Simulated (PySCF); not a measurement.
# Orbital picture of AtO

M06-2X at R = 2.023 Å; At aug-cc-pVDZ-PP with ECP60, O aug-cc-pVDZ; scalar-relativistic core potentials (PySCF 2.14). State: ²Π (doublet), unpaired electrons π ↑. Only the outer orbitals are listed, counted within each symmetry, core potentials removing the inner ones.

```json
{"spin": "α", "orbital": "5σ", "occ.": "1", "ε (eV)": "-30.36", "on At (%)": "8", "main shells (%)": "90 O s"}
{"spin": "α", "orbital": "6σ", "occ.": "1", "ε (eV)": "-23.70", "on At (%)": "86", "main shells (%)": "85 At s, 11 O s"}
{"spin": "α", "orbital": "3π", "occ.": "1", "ε (eV)": "-13.55", "on At (%)": "9", "main shells (%)": "91 O p, 8 At p"}
{"spin": "α", "orbital": "7σ", "occ.": "1", "ε (eV)": "-12.92", "on At (%)": "30", "main shells (%)": "68 O p, 26 At p"}
{"spin": "α", "orbital": "3π", "occ.": "1", "ε (eV)": "-12.27", "on At (%)": "15", "main shells (%)": "84 O p, 15 At p"}
{"spin": "α", "orbital": "4π", "occ.": "1", "ε (eV)": "-9.17", "on At (%)": "92", "main shells (%)": "92 At p"}
{"spin": "α", "orbital": "4π", "occ.": "1", "ε (eV)": "-8.73", "on At (%)": "86", "main shells (%)": "85 At p, 14 O p"}
{"spin": "α", "orbital": "8σ", "occ.": "0", "ε (eV)": "-1.88", "on At (%)": "92", "main shells (%)": "86 At p, 20 O p"}
{"spin": "β", "orbital": "5σ", "occ.": "1", "ε (eV)": "-28.71", "on At (%)": "17", "main shells (%)": "79 O s, 17 At s"}
{"spin": "β", "orbital": "6σ", "occ.": "1", "ε (eV)": "-23.27", "on At (%)": "79", "main shells (%)": "78 At s, 20 O s"}
{"spin": "β", "orbital": "7σ", "occ.": "1", "ε (eV)": "-12.00", "on At (%)": "39", "main shells (%)": "58 O p, 36 At p"}
{"spin": "β", "orbital": "3π", "occ.": "1", "ε (eV)": "-11.55", "on At (%)": "26", "main shells (%)": "73 O p, 26 At p"}
{"spin": "β", "orbital": "3π", "occ.": "1", "ε (eV)": "-9.91", "on At (%)": "81", "main shells (%)": "80 At p, 19 O p"}
{"spin": "β", "orbital": "4π", "occ.": "1", "ε (eV)": "-8.48", "on At (%)": "75", "main shells (%)": "74 At p, 25 O p"}
{"spin": "β", "orbital": "4π", "occ.": "0", "ε (eV)": "-3.15", "on At (%)": "24", "main shells (%)": "76 O p, 20 At p"}
{"spin": "β", "orbital": "8σ", "occ.": "0", "ε (eV)": "-1.61", "on At (%)": "85", "main shells (%)": "78 At p, 28 O p"}
```

Problem. Which are the highest filled and the lowest empty level, where do they sit, and how wide is the gap?

Solution. Highest filled β 4π at -8.48 eV (in %: 74 At p, 25 O p); lowest empty β 4π at -3.15 eV (in %: 76 O p, 20 At p); the gap at M06-2X is 5.33 eV. Both belong to one degenerate shell, split only by its one-sided filling, so this is no excitation gap.

```
bond order (Mayer)                              : 1.02
⟨S²⟩                                            : 0.769
charge on At (Mulliken, basis-dependent)        : 0.59
charge on At (Löwdin, basis-dependent)          : 0.63
dipole moment (positive dipole means At(−)O(+)) : -2.57 D
```

Spin–orbit coupling is left out, which matters for elements this heavy, above all for dissociation energies. The state was picked by a PBE0 search and need not be the measured ground state.
